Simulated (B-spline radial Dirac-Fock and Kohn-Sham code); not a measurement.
# X-ray lines that fill the L2 vacancy in Db³⁺

System: the Db³⁺ ion in the configuration [Rn] 5f14 6d2 (predicted ground configuration).

Model: independent-particle radiative and Coulomb Auger rates from relativistic LDA hole-state orbitals, with Dirac-Fock energies. Program: a B-spline atomic structure program.

```
       line  multipole  energy (eV)  rate (s⁻¹)  share (%)
      L2-L3         M1       7475.7    3.44e+12     0.0277
 Lη (L2-M1)         E1      22410.5    2.71e+14       2.18
      L2-M3         E2      24672.7    1.75e+13      0.141
Lβ1 (L2-M4)         E1      25386.1    9.16e+15       73.6
Lγ5 (L2-N1)         E1      28511.0    7.78e+13      0.625
      L2-N3         E2      29233.4    5.82e+12     0.0468
Lγ1 (L2-N4)         E1      29576.7    2.30e+15       18.5
      L2-N6         E2      30115.9    1.96e+13      0.158
      L2-O1         E1      30293.3    2.25e+13      0.181
Lγ6 (L2-O4)         E1      30662.0    5.39e+14       4.33
      L2-P1         E1      30779.4    4.86e+12     0.0390
      L2-O6         E2      30842.8    3.53e+12     0.0283
      L2-P4         E1      30869.4    1.11e+13     0.0894
```

The listed lines hold 100.0 % of the radiative rate. The radiative width is 8.19 eV in the length form and 8.43 eV in the velocity form; the two differ because the transition energies are not eigenvalue differences of the potential that gave the orbitals.

Values without a named source are computed, but for edge energies of neutral atoms, which are taken from tables.
